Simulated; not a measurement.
Isomers of C3H6BCl, relaxed with PBE0-D4/def2-TZVP; electronic energies, one conformer each and not always the lowest. Functionals use def2-TZVPP; CBS adds triple-zeta CCSD(T) − MP2 to the MP2 limit of def2-TZVPP and def2-QZVPP.

Q: Order them by energy at frozen-core CCSD(T)/CBS, lowest first. (Best estimate.)
A. `B/C(C)=C/Cl`
B. `C[C@@H]1B[C@H]1Cl`
C. `ClC1BCC1`
D. `C=CB(C)Cl`
E. `C/C=C\BCl`
F. `CB/C=C/Cl`

A: D (0.0 kJ/mol), E (38.6 kJ/mol), F (150.4 kJ/mol), A (186.4 kJ/mol), C (208.7 kJ/mol), B (272.1 kJ/mol).

Q: How do r2SCAN-D4, MP2/CBS(def2), B3LYP-D4, ωB97M-V place them (kJ/mol, against `C=CB(C)Cl`)? (An estimate is asked.)

A: Computed: 
```tsv
isomer	r2SCAN-D4	MP2/CBS(def2)	B3LYP-D4	ωB97M-V
`C[C@@H]1B[C@H]1Cl`	264.4	267.6	273.1	263.5
`ClC1BCC1`	207.8	202.9	221.0	202.1
`CB/C=C/Cl`	144.8	151.9	144.0	149.4
`B/C(C)=C/Cl`	183.3	185.2	180.7	187.0
`C/C=C\BCl`	36.4	38.8	34.8	38.6
```

B3LYP here is the variant with VWN-RPA as its local correlation; programs differ in this.

Wall-clock times of runs on species here (11 atoms): PBE0-D4/def2-TZVPP single point (6 runs), 1.9 to 2.7 s each; PBE0-D4/def2-TZVP vibrational analysis, 2 min. They ran on 4 threads of various Arm Neoverse and Intel Xeon processors. The hosts were shared, so the times are rough. The program was a development build.
